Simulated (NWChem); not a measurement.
System: C₂H₄FNOSi; SMILES CC1=N[Si@H](F)O1

Here is an NWChem input.

```
start job
memory heap 200 mb stack 900 mb global 1100 mb
geometry units angstroms noautosym nocenter noautoz
  C     -0.092641    -2.483903     0.322370
  C      0.080185    -1.034023     0.073509
  N      1.164510    -0.333669     0.049593
  Si     0.084151     0.972441    -0.396126
  F     -0.123866     2.182481     0.640076
  O     -1.065081    -0.300345    -0.181776
  H     -0.586830    -2.948771    -0.544030
  H      0.879577    -2.954285     0.505424
  H     -0.756561    -2.628009     1.188107
  H      0.120155     1.555343    -1.750709
end
basis spherical
  * library pcsseg-1
end
dft
  xc pbe0
  iterations 150
end
property
  shielding
end
task dft property
```

NWChem printed, in part:

```
             Northwest Computational Chemistry Package (NWChem) 7.3.0
             --------------------------------------------------------

                             Geometry "geometry" -> ""
                             -------------------------

 Output coordinates in angstroms (scale by  1.889725989 to convert to a.u.)

  No.       Tag          Charge          X              Y              Z
 ---- ---------------- ---------- -------------- -------------- --------------
    1 C                    6.0000    -0.09264100    -2.48390300     0.32237000
    2 C                    6.0000     0.08018500    -1.03402300     0.07350900
    3 N                    7.0000     1.16451000    -0.33366900     0.04959300
    4 Si                  14.0000     0.08415100     0.97244100    -0.39612600
    5 F                    9.0000    -0.12386600     2.18248100     0.64007600
    6 O                    8.0000    -1.06508100    -0.30034500    -0.18177600
    7 H                    1.0000    -0.58683000    -2.94877100    -0.54403000
    8 H                    1.0000     0.87957700    -2.95428500     0.50542400
    9 H                    1.0000    -0.75656100    -2.62800900     1.18810700
   10 H                    1.0000     0.12015500     1.55534300    -1.75070900

 Effective nuclear repulsion energy (a.u.)     302.7992864487

                              NWChem Property Module
                              ----------------------

  itol2e modified to match energy
  convergence criterion.

                                 NWChem DFT Module
                                 -----------------

 Summary of "ao basis" -> "ao basis" (spherical)
 ------------------------------------------------------------------------------
       Tag                 Description            Shells   Functions and Types
 ---------------- ------------------------------  ------  ---------------------
 C                          pcsseg-1                 7       17   3s3p1d
 N                          pcsseg-1                 7       17   3s3p1d
 Si                         pcsseg-1                10       24   4s5p1d
 F                          pcsseg-1                 7       17   3s3p1d
 O                          pcsseg-1                 7       17   3s3p1d
 H                          pcsseg-1                 3        5   2s1p

  itol2e modified to match energy
  convergence criterion.

            General Information
            -------------------
          SCF calculation type: DFT
          Wavefunction type:  closed shell.
          No. of atoms     :    10
          No. of electrons :    54
           Alpha electrons :    27
            Beta electrons :    27
          Charge           :     0
          Spin multiplicity:     1
          Use of symmetry is: off; symmetry adaption is: off
          Maximum number of iterations: 150
          AO basis - number of functions:   129
                     number of shells:    57
          Convergence on energy requested:  1.00D-07
          Convergence on density requested:  1.00D-05
          Convergence on gradient requested:  5.00D-04

              XC Information
              --------------
                         PBE0 Method XC Functional
                     Hartree-Fock (Exact) Exchange  0.250
          PerdewBurkeErnzerhof Exchange Functional  0.750
            Perdew 1991 LDA Correlation Functional  1.000 local
           PerdewBurkeErnz. Correlation Functional  1.000 non-local

             Grid Information
             ----------------
          Grid used for XC integration:  fine
          Radial quadrature: Mura-Knowles
          Angular quadrature: Lebedev.
          Tag              B.-S. Rad. Rad. Pts. Rad. Cut. Ang. Pts.
          ---              ---------- --------- --------- ---------
          C                   0.70       70          12.0       590
          N                   0.65       70          10.0       590
          Si                  1.10      123          12.0       770
          F                   0.50       70          13.0       590
          O                   0.60       70          10.0       590
          H                   0.35       60          13.0       590
          Grid pruning is: on
          Number of quadrature shells:   713
          Spatial weights used:  Erf1

      Superposition of Atomic Density Guess
      -------------------------------------

 Sum of atomic energies:        -594.51221338

      Non-variational initial energy
      ------------------------------

 Total energy =    -597.365477
 1-e energy   =   -1421.262928
 2-e energy   =     521.098165
 HOMO         =      -0.368210
 LUMO         =       0.012852

   convergence    iter        energy       DeltaE   RMS-Dens  Diis-err
 ---------------- ----- ----------------- --------- --------- ---------
 d= 0,ls=0.0,diis     1   -597.3722993631 -9.00D+02  1.16D-02  1.46D+00
 d= 0,ls=0.0,diis     2   -597.2681092810  1.04D-01  6.86D-03  2.73D+00
 d= 0,ls=0.0,diis     3   -597.5189956270 -2.51D-01  1.83D-03  6.12D-02
 d= 0,ls=0.0,diis     4   -597.5203046224 -1.31D-03  9.58D-04  5.31D-02
 d= 0,ls=0.0,diis     5   -597.5253601408 -5.06D-03  2.16D-04  1.44D-03
  Resetting Diis
 d= 0,ls=0.0,diis     6   -597.5254958718 -1.36D-04  4.44D-05  6.80D-05
 d= 0,ls=0.0,diis     7   -597.5255031024 -7.23D-06  2.10D-05  4.07D-06
 d= 0,ls=0.0,diis     8   -597.5255030053  9.71D-08  1.09D-05  4.97D-06
 d= 0,ls=0.0,diis     9   -597.5255035986 -5.93D-07  1.22D-06  4.64D-08
 d= 0,ls=0.0,diis    10   -597.5255036025 -3.91D-09  5.31D-07  8.36D-09

         Total DFT energy =     -597.525503602547
      One electron energy =    -1425.087268468333
           Coulomb energy =      583.632049629972
    Exchange-Corr. energy =      -58.869571212897
 Nuclear repulsion energy =      302.799286448711

 Numeric. integr. density =       53.999999416494

                       DFT Final Molecular Orbital Analysis
                       ------------------------------------

 Vector   25  Occ=2.000000D+00  E=-3.723166D-01
              MO Center= -6.0D-03,  5.2D-02, -4.2D-01, r^2= 3.8D+00
   Bfn.  Coefficient  Atom+Function         Bfn.  Coefficient  Atom+Function
  ----- ------------  ---------------      ----- ------------  ---------------
   125      0.281265  10 H  s               126      0.198113  10 H  s
   100     -0.184474   6 O  py               66      0.178010   4 Si py
   103     -0.172213   6 O  py                8     -0.169224   1 C  py
    25      0.168066   2 C  py               42     -0.162324   3 N  py
    67     -0.161882   4 Si pz               45     -0.154960   3 N  py

[...]

          -----------------------------------------
          Chemical Shielding Tensors (GIAO, in ppm)
          -----------------------------------------

                                NWChem CPHF Module
                                ------------------

  scftype          =     RHF
  nclosed          =       27
  nopen            =        0
  variables        =     2754
  # of vectors     =        3
  tolerance        = 0.10D-03
  level shift      = 0.00D+00
  max iterations   =       50
  max subspace     =       30

 SCF residual:    6.1899727364868421E-005

Iterative solution of linear equations
  No. of variables     2754
  No. of equations        3
  Maximum subspace       30
        Iterations       50
       Convergence  1.0D-04

   iter   nsub   residual    time
   ----  ------  --------  ---------
     1      3    5.07D-01     151.8
     2      6    7.05D-02     170.7
     3      9    3.47D-03     189.9
     4     12    1.57D-04     209.3
     5     15    1.13D-05     228.5

      Atom:    1  C
        Diamagnetic
    240.0676      1.4961     -0.1347
      1.4961    262.1614     -3.9189
     -0.1347     -3.9189    239.7002

        Paramagnetic
    -87.9412     -2.9078      1.2082
     -2.9078    -75.1369     -4.1244
      1.2082     -4.1244    -92.5125

        Total Shielding Tensor
    152.1265     -1.4117      1.0734
     -1.4117    187.0246     -8.0432
      1.0734     -8.0432    147.1877

           isotropic =     162.1129
          anisotropy =      39.8154

          Principal Components and Axis System
                 1           2           3
              188.6565    152.1513    145.5309

      1        -0.0435      0.9919     -0.1192
      2         0.9806      0.0652      0.1850
      3        -0.1913      0.1088      0.9755

      Atom:    2  C
        Diamagnetic
    267.1232     -0.4305      3.3127
     -0.4305    260.7443     -5.1228
      3.3127     -5.1228    237.2128

        Paramagnetic
   -314.0442     75.1533    -26.1914
     75.1533   -312.5335     42.3783
    -26.1914     42.3783   -168.5506

        Total Shielding Tensor
    -46.9210     74.7228    -22.8788
     74.7228    -51.7892     37.2555
    -22.8788     37.2555     68.6622

           isotropic =     -10.0160
          anisotropy =    -184.7291

          Principal Components and Axis System
                 1           2           3
             -133.1687     79.2837     23.8370

      1        -0.6714     -0.0189      0.7408
      2         0.7115      0.2634      0.6515
      3        -0.2074      0.9645     -0.1634

      Atom:    3  N
        Diamagnetic
    327.0253      5.9533      1.3529
      5.9533    333.2861     -5.3910
      1.3529     -5.3910    308.0952

        Paramagnetic
   -376.2165      2.7799    -38.5634
      2.7799   -494.8538     65.3625
    -38.5634     65.3625   -171.8527

        Total Shielding Tensor
    -49.1913      8.7332    -37.2105
      8.7332   -161.5677     59.9715
    -37.2105     59.9715    136.2426

           isotropic =     -24.8388
          anisotropy =    -225.5349

          Principal Components and Axis System
                 1           2           3
             -175.1954    153.8753    -53.1963

      1        -0.1270     -0.1698      0.9773
      2         0.9711      0.1795      0.1574
      3        -0.2022      0.9690      0.1421

      Atom:    4  Si
        Diamagnetic
    879.1892      0.7803     -0.3061
      0.7803    884.8854      1.9502
     -0.3061      1.9502    876.4754

        Paramagnetic
   -521.3737    -21.2412     14.8572
    -21.2412   -528.7540    -25.9400
     14.8572    -25.9400   -494.3811

        Total Shielding Tensor
    357.8155    -20.4609     14.5512
    -20.4609    356.1314    -23.9899
     14.5512    -23.9899    382.0943

           isotropic =     365.3471
          anisotropy =      63.0566

          Principal Components and Axis System
                 1           2           3
              407.3848    353.8981    334.7584

      1         0.4307      0.7076      0.5602
      2        -0.5179     -0.3145      0.7955
      3         0.7391     -0.6328      0.2310

      Atom:    5  F
        Diamagnetic
    462.8733     -2.5393     -2.2857
     -2.5393    479.9652     14.8191
     -2.2857     14.8191    472.1601

        Paramagnetic
   -151.5293      7.8669    -15.6927
      7.8669   -187.9038     43.1212
    -15.6927     43.1212   -164.7114

        Total Shielding Tensor
    311.3440      5.3276    -17.9784
      5.3276    292.0615     57.9403
    -17.9784     57.9403    307.4487

           isotropic =     303.6181
          anisotropy =      85.0864

          Principal Components and Axis System
                 1           2           3
              360.3424    312.6647    237.8471

      1        -0.2088      0.9545     -0.2131
      2         0.6232      0.2978      0.7231
      3         0.7537      0.0181     -0.6570

      Atom:    6  O
        Diamagnetic
    397.6173     -2.6789      2.0357
     -2.6789    406.6746     -7.2066
      2.0357     -7.2066    378.0486

        Paramagnetic
   -296.3301    -66.7572     36.4085
    -66.7572   -401.8956     41.2541
     36.4085     41.2541   -244.5590

        Total Shielding Tensor
    101.2871    -69.4361     38.4442
    -69.4361      4.7790     34.0475
     38.4442     34.0475    133.4897

           isotropic =      79.8519
          anisotropy =     120.6105

          Principal Components and Axis System
                 1           2           3
              160.2589    123.8851    -44.5882

      1         0.6348      0.6131      0.4703
      2        -0.1162     -0.5259      0.8425
      3         0.7639     -0.5895     -0.2626

      Atom:    7  H
        Diamagnetic
     23.2087      4.2708      4.9529
      4.2708     32.1687      5.9570
      4.9529      5.9570     28.2959

        Paramagnetic
      3.9065     -2.6667     -2.5312
     -2.6667     -1.9150     -3.1586
     -2.5312     -3.1586      1.1162

        Total Shielding Tensor
     27.1153      1.6041      2.4218
      1.6041     30.2537      2.7984
      2.4218      2.7984     29.4121

           isotropic =      28.9270
          anisotropy =       7.3706

          Principal Components and Axis System
                 1           2           3
               33.8408     27.3641     25.5763

      1         0.3879     -0.4064      0.8272
      2         0.6685      0.7420      0.0511
      3         0.6345     -0.5332     -0.5595

      Atom:    8  H
        Diamagnetic
     31.1970     -7.2197      2.3958
     -7.2197     32.1479     -2.8596
      2.3958     -2.8596     21.0843

        Paramagnetic
     -0.0443      4.0248     -1.2569
      4.0248     -1.6786      1.6075
     -1.2569      1.6075      4.6030

        Total Shielding Tensor
     31.1527     -3.1949      1.1389
     -3.1949     30.4693     -1.2522
      1.1389     -1.2522     25.6872

           isotropic =      29.1031
          anisotropy =       7.8727

          Principal Components and Axis System
                 1           2           3
               34.3516     27.6101     25.3475

      1         0.7269      0.6806     -0.0919
      2        -0.6597      0.7291      0.1820
      3         0.1909     -0.0717      0.9790

      Atom:    9  H
        Diamagnetic
     25.6295      3.1485     -7.3345
      3.1485     27.8679     -5.3927
     -7.3345     -5.3927     30.1610

        Paramagnetic
      2.4846     -2.0263      3.9589
     -2.0263      0.5443      3.0541
      3.9589      3.0541     -0.0836

        Total Shielding Tensor
     28.1142      1.1222     -3.3755
      1.1222     28.4123     -2.3385
     -3.3755     -2.3385     30.0775

           isotropic =      28.8680
          anisotropy =       7.4218

          Principal Components and Axis System
                 1           2           3
               33.8158     27.3326     25.4555

      1        -0.5213     -0.4537      0.7227
      2        -0.4278      0.8718      0.2387
      3         0.7384      0.1848      0.6486

      Atom:   10  H
        Diamagnetic
     22.7125      0.3965     -0.5534
      0.3965     26.5956     -5.8267
     -0.5534     -5.8267     36.3110

        Paramagnetic
     -0.0847     -0.2409      0.3526
     -0.2409     -1.7825      3.2330
      0.3526      3.2330     -5.6447

        Total Shielding Tensor
     22.6278      0.1556     -0.2008
      0.1556     24.8131     -2.5937
     -0.2008     -2.5937     30.6663

           isotropic =      26.0357
          anisotropy =       8.4315

          Principal Components and Axis System
                 1           2           3
               31.6567     23.8337     22.6168

      1        -0.0269      0.0610      0.9978
      2        -0.3548      0.9326     -0.0666
      3         0.9346      0.3558      0.0034
```

Level: PBE0/pcSseg-1, GIAO. The geometry was optimised at PBE0/def2-SVP. The printed shielding anisotropy is the first printed principal value minus the mean of the other two.
